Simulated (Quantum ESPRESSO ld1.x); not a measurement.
All-electron atom: the fermium ion Fm4+ in [Rn] 5f10. All-electron calculation, Dirac Kohn-Sham, BP86, spin-unpolarised, spherical densities, point nucleus; open shells are shared between the two j in proportion to 2j + 1. Program: ld1.x of Quantum ESPRESSO 7.5.

Unscreened Slater integrals over Kohn-Sham orbitals (cm^-1). Large and small components are both included.

integral,value
"F0(5f7/2,5f7/2)",191770
"F2(5f7/2,5f7/2)",95835
"F4(5f7/2,5f7/2)",62818
"F6(5f7/2,5f7/2)",46217
"F0(5f7/2,5f5/2)",194150
"F2(5f7/2,5f5/2)",97039
"F4(5f7/2,5f5/2)",63633
"G2(5f7/2,5f5/2)",96872
"G4(5f7/2,5f5/2)",63543
"G6(5f7/2,5f5/2)",46768
"F0(5f7/2,6p3/2)",144770
"F2(5f7/2,6p3/2)",61487
"G2(5f7/2,6p3/2)",36317
"G4(5f7/2,6p3/2)",27515
"F0(5f7/2,6p1/2)",161990
"G4(5f7/2,6p1/2)",39218
"F0(5f5/2,5f5/2)",196620
"F2(5f5/2,5f5/2)",98366
"F4(5f5/2,5f5/2)",64552
"F0(5f5/2,6p3/2)",145640
"F2(5f5/2,6p3/2)",60762
"G2(5f5/2,6p3/2)",34579
"G4(5f5/2,6p3/2)",26401
"F0(5f5/2,6p1/2)",163250
"G2(5f5/2,6p1/2)",51835
"F0(6p3/2,6p3/2)",125960
"F2(6p3/2,6p3/2)",69374
"F0(6p3/2,6p1/2)",134750
"G2(6p3/2,6p1/2)",67848
"F0(6p1/2,6p1/2)",146840

Time and hardware: the calculation behind this took 1 s of wall time on one thread (processor not recorded).
